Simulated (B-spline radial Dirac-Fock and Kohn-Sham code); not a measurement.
# Lr⁺: non-radiative channels of the 2s vacancy

System: lawrencium as Lr⁺ in the configuration 1s2 2s2 2p6 3s2 3p6 3d10 4s2 4p6 4d10 4f14 5s2 5p6 5d10 5f14 6s2 6p6 7s2.

The run's input, task.json:

```json
{"items": [{
  "Z": 103,
  "q": 1,
  "cfg": [[1, 0, 2], [2, 0, 2], [2, 1, 6], [3, 0, 2], [3, 1, 6], [3, 2, 10], [4, 0, 2], [4, 1, 6], [4, 2, 10], [4, 3, 14], [5, 0, 2], [5, 1, 6], [5, 2, 10], [5, 3, 14], [6, 0, 2], [6, 1, 6], [7, 0, 2]],
  "A": 266,
  "rrms": 5.9465,
  "do": ["binding", "quiet", "decay"],
  "holes": ["K", "L1", "L2", "L3", "M1", "M2", "M3", "M4", "M5", "N1", "N2", "N3", "N4", "N5", "N6", "N7"]
}]}
```

Run with: `python xray_run.py task.json out`

Model: independent-particle radiative and Coulomb Auger rates from relativistic LDA hole-state orbitals, with Dirac-Fock energies. Program: a radial atomic solver. Kinetic energies are configuration averages from the vacuum level; the two-hole energies are estimated from single-hole states.

```tsv
transition	kinetic energy (eV)	width (meV)	share (%)
L1-L3M2	71.90	377	2.7
L1-L3M3	1716.5	399	2.9
L1-L3M4	2382.5	3300	23.6
L1-L3M5	2697.0	3800	27.2
L1-L3N4	6467.1	583	4.2
L1-L3N5	6549.3	662	4.7
L1-L3N6	6990.7	311	2.2
L1-L3N7	7013.5	361	2.6
L1-M1M3	16187.6	264	1.9
L1-M4M5	19905.9	261	1.9
```

Coster-Kronig rates are the weakest part of this model and often come out 1.5 to 2.5 times too large. The listed channels hold 74 % of the non-radiative rate. Summed by principal shells, of 14.0 eV in all: LLM 56.4 %, LLN 20.3 %, LMM 10.4 %, LLO 5.6 %, LMN 4.8 %, LMO 1.1 %.

Values without a named source are computed, but for edge energies of neutral atoms, which are taken from tables.
